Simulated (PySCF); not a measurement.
Al(GeH3)(H)(OMe) (CH7AlGeO), SMILES C[O][AlH][GeH3]. Atoms are numbered in the order given.

```xyz
11

Al     1.2578    -0.0034    -0.2536
Ge    -0.7084     0.0392     1.2591
H     -0.7352    -1.1838     2.2091
H     -0.7107     1.2892     2.1735
H     -2.0599     0.0414     0.5049
H      2.7665     0.0174     0.2112
O      1.0194    -0.0605    -1.9365
C     -0.0249    -0.0956    -2.8642
H      0.0372    -1.0096    -3.4818
H     -1.0237    -0.0782    -2.3861
H      0.0365     0.7701    -3.5479
```

The structure is a stationary point at B3LYP-D3(BJ)/def2-SVP. The structure was generated by enumeration; whether it is a known compound was not checked. One conformer was computed; it need not be the lowest.

Level of theory: CAM-B3LYP/def2-TZVP (PySCF).

ESP charges are fitted to the potential on shells at 1.4 to 2.0 van der Waals radii. Atomic charges (e):

```json
[
 {"atom": "Al1", "ESP fit": "0.86", "meta-Löwdin": "0.71", "Mulliken": "0.46", "IAO": "0.84"},
 {"atom": "Ge2", "ESP fit": "-0.17", "meta-Löwdin": "-0.02", "Mulliken": "-0.15", "IAO": "0.03"},
 {"atom": "H3", "ESP fit": "-0.02", "meta-Löwdin": "-0.05", "Mulliken": "-0.01", "IAO": "-0.07"},
 {"atom": "H4", "ESP fit": "-0.03", "meta-Löwdin": "-0.05", "Mulliken": "-0.01", "IAO": "-0.07"},
 {"atom": "H5", "ESP fit": "-0.01", "meta-Löwdin": "-0.05", "Mulliken": "-0.01", "IAO": "-0.08"},
 {"atom": "H6", "ESP fit": "-0.28", "meta-Löwdin": "-0.14", "Mulliken": "-0.10", "IAO": "-0.21"},
 {"atom": "O7", "ESP fit": "-0.50", "meta-Löwdin": "-0.62", "Mulliken": "-0.34", "IAO": "-0.65"},
 {"atom": "C8", "ESP fit": "-0.03", "meta-Löwdin": "-0.09", "Mulliken": "-0.18", "IAO": "-0.17"},
 {"atom": "H9", "ESP fit": "0.07", "meta-Löwdin": "0.11", "Mulliken": "0.11", "IAO": "0.13"},
 {"atom": "H10", "ESP fit": "0.03", "meta-Löwdin": "0.09", "Mulliken": "0.11", "IAO": "0.12"},
 {"atom": "H11", "ESP fit": "0.07", "meta-Löwdin": "0.11", "Mulliken": "0.11", "IAO": "0.13"}
]
```
